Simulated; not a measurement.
Reactions of CH6BNSi (`N=CB[SiH3]`).

Computed with an electronic-structure code on PBE0-D4/def2-TZVP structures; ΔE is electronic, products minus reactants. CCSD(T)/CBS is the MP2 limit (def2-TZVPP, def2-QZVPP) plus CCSD(T) − MP2 in def2-TZVPP, frozen cores. This one scheme is used for every species. Each species was taken in one conformer, which may not be the lowest.

Problem. Order these by ΔE at CCSD(T)/CBS, lowest first. (Best estimate.)
A. `N=CB[SiH3]` + `[SiH3]Cl` → `[SiH3]BCl` + `N=C[SiH3]`
B. `N=CB[SiH3]` → `CB1N[SiH2]1`
C. `N=CB[SiH3]` → `[SiH3]C1BN1`
D. `N=CB[SiH3]` + CH₃SH → `CSB[SiH3]` + `C=N`
E. `N=CB[SiH3]` + `N[SiH](O)S` → `N=CBO` + `N[SiH]([SiH3])S`
F. `N=CB[SiH3]` → `B[SiH2]N=C`
G. `N=CB[SiH3]` + `CN[SiH3]` → `CN([SiH3])B[SiH3]` + `C=N`
H. `N=CB[SiH3]` + `COCO` → `COCBC=N` + `O[SiH3]`

Solution. B (-221.7 kJ/mol), H (-162.4 kJ/mol), G (-148.7 kJ/mol), D (-119.3 kJ/mol), C (-78.3 kJ/mol), E (-69.3 kJ/mol), F (-28.7 kJ/mol), A (+10.0 kJ/mol).

Largest T1 diagnostic: 0.015, for `CSB[SiH3]`.

Wall times of runs on species here: PBE0-D4/def2-TZVP vibrational analysis (15 runs), 7.5 s to 4 min each. They ran on 2 to 4 threads of various AMD EPYC, Arm Neoverse and Intel Xeon processors (where recorded). Some shared hosts; development build.
